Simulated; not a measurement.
CH$_{3}$Cl$_{3}$FNW, SMILES `C[N]=[W]([F])([Cl])([Cl])[Cl]`. The species carries charge 0 and has multiplicity 1. W: def2 effective core potential. The structure was optimised at the PBE0-D4/def2-TZVP level.

```xyz
10

C    -1.272   -0.268   -1.228
N    -0.242   -0.057   -0.286
W     0.980    0.197    0.865
F     2.565    0.241   -0.130
Cl    1.628   -1.935    1.447
Cl    1.186    2.490    0.937
Cl   -0.222    0.302    2.821
H    -1.096   -1.204   -1.765
H    -1.291    0.556   -1.946
H    -2.237   -0.322   -0.715
```

Problem. What is the dipole moment at PBE/def2-TZVPP? (Estimate.)

Solution. The calculation gave: 3.74 D, with components (-2.78, -0.56, -2.44) D in this frame, pointing from negative to positive charge.

Problem. And with r2SCAN, B3LYP, ωB97M-V? (Estimate.)

Solution. Computed: r2SCAN 3.87 D, B3LYP 3.87 D, ωB97M-V 3.97 D.

Problem. Give the Mulliken charges with PBE, ωB97M-V, B3LYP in def2-TZVPP. (Best estimate.)

Solution. The calculation gave: 
```tsv
atom	PBE	ωB97M-V	B3LYP
C1	-0.14	-0.18	-0.13
N2	-0.18	-0.23	-0.25
W3	0.82	0.92	1.02
F4	-0.24	-0.29	-0.30
Cl5	-0.22	-0.22	-0.24
Cl6	-0.22	-0.22	-0.24
Cl7	-0.20	-0.20	-0.23
H8	0.12	0.14	0.13
H9	0.12	0.14	0.13
H10	0.12	0.14	0.13
```

B3LYP here is the variant with VWN-RPA as its local correlation; programs differ in this.

Wall times of runs on this molecule (10 atoms): PBE0-D4/def2-TZVPP single point, 4.3 s; B97M-V/def2-TZVPP single point, 4.6 s; wB97M-V/def2-TZVPP single point, 13 s; PBE0-D4/def2-TZVP relaxation, 77 s; PBE0-D4/def2-TZVP vibrational analysis, 1.9 min. They ran on one NVIDIA H100 GPU, with 2 threads of AMD EPYC 7R13. The hosts and some GPUs were shared, so the times are rough. The program was a development build.
